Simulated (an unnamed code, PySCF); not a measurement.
Reaction R1 → P1 + P2, each structure at its B3LYP-D3(BJ)/def2-SVP stationary point, reached from a drawn start (curvature not checked).
R1: C11H24GaNO (SMILES [CH3][Ga]([CH3])[O]N1C(C)(C)CCCC1(C)C), charge 0, multiplicity 1.
P1: C9H18NO (SMILES CC1(C)CCCC(C)(C)N1[O]), charge 0, multiplicity 2.
P2, C2H6Ga (SMILES [CH3][Ga][CH3]) (charge 0, multiplicity 2):
```json
[
 {"atom": "Ga", "x (Å)": "-0.5295", "y (Å)": "-0.9180", "z (Å)": "0.0103"},
 {"atom": "C", "x (Å)": "1.4908", "y (Å)": "-0.8676", "z (Å)": "0.0018"},
 {"atom": "H", "x (Å)": "1.8510", "y (Å)": "0.1742", "z (Å)": "0.0292"},
 {"atom": "H", "x (Å)": "1.8904", "y (Å)": "-1.4139", "z (Å)": "0.8712"},
 {"atom": "H", "x (Å)": "1.8753", "y (Å)": "-1.3601", "z (Å)": "-0.9063"},
 {"atom": "C", "x (Å)": "-1.5247", "y (Å)": "0.8382", "z (Å)": "0.0005"},
 {"atom": "H", "x (Å)": "-1.2294", "y (Å)": "1.3980", "z (Å)": "-0.9042"},
 {"atom": "H", "x (Å)": "-2.6176", "y (Å)": "0.7272", "z (Å)": "0.0156"},
 {"atom": "H", "x (Å)": "-1.2063", "y (Å)": "1.4220", "z (Å)": "0.8819"}
]
```

```
level                     reaction energy (kJ/mol)  cost
------------------------  ------------------------  ----
HF/cc-pVDZ                                   140.8     -
HF/cc-pVTZ                                   137.0     -
PBE/def2-TZVPP                               202.6    ×1
PBE-D3(BJ)/def2-TZVPP                        221.1    ×1
PBE-D4/def2-TZVPP                            228.0    ×1
r2SCAN/def2-TZVPP                            220.8    ×2
r2SCAN-D3(BJ)/def2-TZVPP                     229.4    ×2
r2SCAN-D4/def2-TZVPP                         230.2    ×2
B3LYP/def2-TZVPP                             194.9    ×2
B3LYP-D3(BJ)/def2-TZVPP                      225.5    ×2
B3LYP-D4/def2-TZVPP                          233.8    ×2
PBE0/def2-TZVPP                              208.7    ×2
PBE0-D3(BJ)/def2-TZVPP                       227.1    ×2
PBE0-D4/def2-TZVPP                           232.1    ×2
wB97X-V/def2-TZVPP                           251.0    ×4
wB97M-V/def2-TZVPP                           253.7    ×4
MP2/cc-pVDZ                                  268.3  ×0.4
MP2/cc-pVTZ                                  283.4    ×2
SCS-MP2/cc-pVDZ                              262.9     -
SCS-MP2/cc-pVTZ                              277.1     -
```

P less R. No zero-point or thermal terms; singlets are restricted closed shells; open shells are unrestricted; no spin–orbit coupling. One arrangement of each flexible species, with no search for the lowest.

Correlated levels freeze the cores. In cc and def2 sets filled d and f shells under p-block atoms count as core.

The values were computed with the unnamed code (Gaussian basis) for Hartree–Fock, density functionals and correlated methods; PySCF for the D3/D4 terms. No computed number here is a measurement.

Costs are rough ratios of core time to PBE/def2-TZVPP (about 2.2 min over the structures, on one shared machine); a dash marks a level with no comparable run of its own.

The unnamed code is a program for electronic structure.
